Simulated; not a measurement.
Sr, configuration [Kr] 5s2.

All-electron calculation, Dirac Kohn-Sham, PBE, spin-unpolarised, spherical densities, finite nucleus; Fermi nuclear charge, rms radius 4.224 fm. Program: a radial shooting solver on a logarithmic mesh with Libxc functionals.

Energy parts (hartree):
total: -3179.76593
kinetic: 3275.38018
electron-nucleus: -7673.16859
Hartree: 1323.09698
exchange-correlation: -105.07450

Orbitals (lengths in bohr, moments of r in powers of bohr; <r^-3> diverges for s and p1/2):
| orbital | occ. | eigenvalue (hartree) | <r^-3> | <r^2> | small-component weight |
|---|---|---|---|---|---|
| 1s1/2 | 2 | -585.4391 | - | 0.002067 | 1.91e-02 |
| 2s1/2 | 2 | -79.25964 | - | 0.03501 | 3.84e-03 |
| 2p1/2 | 2 | -72.13006 | - | 0.02669 | 3.83e-03 |
| 2p3/2 | 4 | -69.61612 | 1712 | 0.02810 | 3.73e-03 |
| 3s1/2 | 2 | -12.25978 | - | 0.2779 | 9.68e-04 |
| 3p1/2 | 2 | -9.67066 | - | 0.2821 | 9.15e-04 |
| 3p3/2 | 4 | -9.28528 | 265.4 | 0.2940 | 8.87e-04 |
| 3d3/2 | 4 | -4.74204 | 36.23 | 0.3003 | 7.71e-04 |
| 3d5/2 | 6 | -4.67479 | 34.84 | 0.3046 | 7.63e-04 |
| 4s1/2 | 2 | -1.50242 | - | 2.094 | 1.82e-04 |
| 4p1/2 | 2 | -0.86741 | - | 2.753 | 1.42e-04 |
| 4p3/2 | 4 | -0.82478 | 29.42 | 2.876 | 1.37e-04 |
| 5s1/2 | 2 | -0.12957 | - | 21.41 | 1.91e-05 |

The highest occupied level is 5s1/2 at -3.526 eV. For comparison, the ionisation energy in NIST's Atomic Spectra Database is 5.695 eV (measured). In exact Kohn-Sham theory the highest level is minus the ionisation energy, but local and semilocal functionals leave it too shallow, through self-interaction and a potential that decays too fast; potentials with the right tail come closer.

Run on one thread of a shared host, so times are rough (Arm Neoverse V2): 0.09 s of CPU time, 0.09 s wall, 14 iterations on 2437 mesh points.
